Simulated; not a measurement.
Consider the cleavage of the Si–Si bond: `[SiH3][SiH]1CBC1` + `[OH][GeH2][SiH3]` → `[SiH3][O][GeH2][SiH3]` + `B1C[SiH2]C1`.

Isolated molecules relaxed with PBE0-D4/def2-TZVP; ΔE leaves out vibrations. CBS: MP2 limit from def2 TZ/QZ plus the TZ coupled-cluster correction, frozen cores. Functionals use def2-TZVPP. B3LYP here is the variant with VWN-RPA as its local correlation; programs differ in this. For Ge outer-core shells are correlated without core-valence functions, which leaves a few kJ/mol of doubt a bond. Scalar relativity is left out up to krypton. One conformer a species, not always the lowest.

```json
{"level": "PBE-D4", "ΔE (kJ/mol)": "-71.0", "difference from CCSD(T)/CBS": "28.5"}
{"level": "r2SCAN-D4", "ΔE (kJ/mol)": "-91.3", "difference from CCSD(T)/CBS": "8.2"}
{"level": "PBE0-D4", "ΔE (kJ/mol)": "-80.7", "difference from CCSD(T)/CBS": "18.8"}
{"level": "B3LYP-D4", "ΔE (kJ/mol)": "-98.6", "difference from CCSD(T)/CBS": "0.9"}
{"level": "ωB97X-V", "ΔE (kJ/mol)": "-98.5", "difference from CCSD(T)/CBS": "1.0"}
{"level": "ωB97M-V", "ΔE (kJ/mol)": "-102.5", "difference from CCSD(T)/CBS": "-3.0"}
{"level": "B2PLYP", "ΔE (kJ/mol)": "-104.6", "difference from CCSD(T)/CBS": "-5.1"}
{"level": "PBE", "ΔE (kJ/mol)": "-72.5", "difference from CCSD(T)/CBS": "27.0"}
{"level": "r2SCAN", "ΔE (kJ/mol)": "-91.8", "difference from CCSD(T)/CBS": "7.7"}
{"level": "PBE0", "ΔE (kJ/mol)": "-82.2", "difference from CCSD(T)/CBS": "17.3"}
{"level": "B3LYP", "ΔE (kJ/mol)": "-100.9", "difference from CCSD(T)/CBS": "-1.4"}
{"level": "HF/def2-TZVPP", "ΔE (kJ/mol)": "-131.0", "difference from CCSD(T)/CBS": "-31.5"}
{"level": "MP2/def2-TZVPP", "ΔE (kJ/mol)": "-105.4", "difference from CCSD(T)/CBS": "-5.9"}
{"level": "SCS-MP2/def2-TZVPP", "ΔE (kJ/mol)": "-111.2", "difference from CCSD(T)/CBS": "-11.7"}
{"level": "CCSD/def2-TZVPP", "ΔE (kJ/mol)": "-104.4", "difference from CCSD(T)/CBS": "-4.9"}
{"level": "CCSD(T)/def2-TZVPP", "ΔE (kJ/mol)": "-99.5", "difference from CCSD(T)/CBS": "0.0"}
{"level": "HF/def2-QZVPP", "ΔE (kJ/mol)": "-133.1", "difference from CCSD(T)/CBS": "-33.6"}
{"level": "MP2/def2-QZVPP", "ΔE (kJ/mol)": "-106.2", "difference from CCSD(T)/CBS": "-6.7"}
{"level": "SCS-MP2/def2-QZVPP", "ΔE (kJ/mol)": "-111.8", "difference from CCSD(T)/CBS": "-12.3"}
{"level": "HF/CBS(def2)", "ΔE (kJ/mol)": "-133.4", "difference from CCSD(T)/CBS": "-33.9"}
{"level": "MP2/CBS(def2)", "ΔE (kJ/mol)": "-105.5", "difference from CCSD(T)/CBS": "-6.0"}
{"level": "CCSD/CBS(def2)", "ΔE (kJ/mol)": "-104.4", "difference from CCSD(T)/CBS": "-4.9"}
{"level": "CCSD(T)/CBS", "ΔE (kJ/mol)": "-99.5", "difference from CCSD(T)/CBS": "0"}
```

Largest T1 diagnostic among the species: 0.013.

From PBE to PBE0 (25 % exact exchange), in def2-TZVPP and without D4, ΔE moves by −9.7 kJ/mol. In def2-TZVPP, CCSD(T) changes the Hartree–Fock value by +31.5 kJ/mol (the triples alone add +4.9 kJ/mol) and MP2 changes it by +25.5 kJ/mol.

CCSD(T)/CBS has its own doubt, a few kJ/mol and more with outer-core shells, so smaller differences from it don't rank the levels.

Wall times of runs on species here (9 to 14 atoms): PBE-D4/def2-TZVPP single point (4 runs), 1.7 to 4.6 s each; r2SCAN-D4/def2-TZVPP single point (4 runs), 3 to 9.1 s each; wB97X-V/def2-TZVPP single point (4 runs), 4.7 to 15 s each; wB97M-V/def2-TZVPP single point (4 runs), 7 to 24 s each; PBE0-D4/def2-TZVP relaxation (4 runs), 18 to 44 s each; CCSD(T)/def2-TZVPP single point (4 runs), 45 s to 17 min each. They ran on 2 to 4 threads of Arm Neoverse V1 or Arm Neoverse V2 (where recorded). Some hosts were shared with other jobs. The program was a development build.
